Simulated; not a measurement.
Results of the Gaussian-basis code of the program.

A structure relaxed at PBE0-D4/def2-TZVP, charge 0, multiplicity 1:

```xyz
13

C     0.7288   -1.5510   -0.9645
Al    0.0364    0.0079   -0.0208
C     0.8337    1.7847   -0.2017
C    -1.5434   -0.1781    1.1718
F    -2.0276   -1.4944    1.2011
H     1.7706   -1.7488   -0.6901
H     0.1479   -2.4510   -0.7513
H     0.7221   -1.3932   -2.0484
H     0.3905    2.5298    0.4639
H     1.9103    1.7581   -0.0028
H     0.7227    2.1547   -1.2273
H    -2.3749    0.4705    0.8628
H    -1.3171    0.1111    2.2075
```

Problem. Give its formula and SMILES.

Solution. C3H8AlF, `[CH3][Al]([CH3])[CH2]F`.

Problem. Point group (tolerance 0.08 Å, 0.16 Å for H)?

Solution. C1.

Problem. Summarise the bond lengths by kind.

Solution. 3 × Al–C 1.949 to 1.988 Å; 8 × C–H 1.092 to 1.099 Å; 1 × C–F 1.403 Å.

Wall times of runs on this molecule (13 atoms): PBE0-D4/def2-TZVP relaxation, 21 s; PBE0-D4/def2-TZVP vibrational analysis, 2.6 min. They ran on 4 threads of Arm Neoverse V2. The hosts were shared, and the program was a development build.
